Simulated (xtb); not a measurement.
xtb input (GFN2-xTB):

```bash
xtb mol.xyz --gfn 2 --sp --chrg 0 --uhf 0
```
mol.xyz:
```
6

B      0.00058351     0.00644467    -1.33555701
H      1.16742881     0.01008716    -1.64248630
H     -0.58450947     1.01723849    -1.63839176
H     -0.58076584    -1.00354088    -1.64814131
C     -0.00008043    -0.00088834     0.18409470
O     -0.00057356    -0.00633476     1.31277952
```

End of the output:

```
         :::::::::::::::::::::::::::::::::::::::::::::::::::::
         ::                     SUMMARY                     ::
         :::::::::::::::::::::::::::::::::::::::::::::::::::::
         :: total energy              -8.930036582372 Eh    ::
         :: gradient norm              0.058046695181 Eh/a0 ::
         :: HOMO-LUMO gap              3.814940774627 eV    ::
         ::.................................................::
         :: SCC energy                -9.042724234626 Eh    ::
         :: -> isotropic ES            0.035903260019 Eh    ::
         :: -> anisotropic ES          0.005623763633 Eh    ::
         :: -> anisotropic XC          0.005777150992 Eh    ::
         :: -> dispersion             -0.001836433838 Eh    ::
         :: repulsion energy           0.112687652254 Eh    ::
         :: add. restraining           0.000000000000 Eh    ::
         :: total charge              -0.000000000000 e     ::
         :::::::::::::::::::::::::::::::::::::::::::::::::::::

           -------------------------------------------------
          |                Property Printout                |
           -------------------------------------------------

    * Orbital Energies and Occupations

         #    Occupation            Energy/Eh            Energy/eV
      -------------------------------------------------------------
         1        2.0000           -0.7903044             -21.5053
         2        2.0000           -0.6510274             -17.7154
         3        2.0000           -0.6129253             -16.6785
         4        2.0000           -0.6129253             -16.6785
         5        2.0000           -0.5347536             -14.5514
         6        2.0000           -0.4359411             -11.8626
         7        2.0000           -0.4077756             -11.0961
         8        2.0000           -0.4077756             -11.0961 (HOMO)
         9                         -0.2675791              -7.2812 (LUMO)
        10                         -0.2675791              -7.2812
        11                          0.1646041               4.4791
        12                          0.3014876               8.2039
        13                          0.3014876               8.2039
Note: The following floating-point exceptions are signalling: IEEE_DENORMAL
normal termination of xtb
        14                          0.4410361              12.0012
        15                          1.0596747              28.8352
      -------------------------------------------------------------
                  HL-Gap            0.1401965 Eh            3.8149 eV
             Fermi-level           -0.3376774 Eh           -9.1887 eV

     #   Z          covCN         q      C6AA      α(0)
     1   5 B        3.674     0.042    21.698     7.557
     2   1 H        0.923    -0.040     3.850     3.068
     3   1 H        0.923    -0.040     3.850     3.068
     4   1 H        0.923    -0.040     3.850     3.068
     5   6 C        1.760     0.202    26.475     8.320
     6   8 O        0.856    -0.125    16.884     5.509

 Mol. C6AA /au·bohr⁶  :        389.427816
 Mol. C8AA /au·bohr⁸  :       9158.192668
 Mol. α(0) /au        :         30.591986

Wiberg/Mayer (AO) data.
largest (>0.10) Wiberg bond orders for each atom

 ---------------------------------------------------------------------------
     #   Z sym  total        # sym  WBO       # sym  WBO       # sym  WBO
 ---------------------------------------------------------------------------
     1   5 B    3.668 --     5 C    1.044     2 H    0.840     4 H    0.840
                             3 H    0.840     6 O    0.103
     2   1 H    0.998 --     1 B    0.840
     3   1 H    0.998 --     1 B    0.840
     4   1 H    0.998 --     1 B    0.840
     5   6 C    3.612 --     6 O    2.270     1 B    1.044
     6   8 O    2.540 --     5 C    2.270     1 B    0.103
 ---------------------------------------------------------------------------

Topologies differ in total number of bonds
Writing topology from bond orders to xtbtopo.mol

molecular dipole:
                 x           y           z       tot (Debye)
 q only:       -0.000      -0.000       0.024
   full:       -0.000      -0.001       0.283       0.720
molecular quadrupole (traceless):
                xx          xy          yy          xz          yz          zz
 q only:        0.666      -0.000       0.666       0.001       0.010      -1.333
  q+dip:        1.162      -0.000       1.162       0.002       0.017      -2.325
   full:        1.663      -0.000       1.663       0.002       0.024      -3.326

           -------------------------------------------------
          | TOTAL ENERGY               -8.930036582372 Eh   |
          | GRADIENT NORM               0.058046695181 Eh/α |
          | HOMO-LUMO GAP               3.814940774627 eV   |
           -------------------------------------------------

------------------------------------------------------------------------
------------------------------------------------------------------------
 total:
 SCF:
```
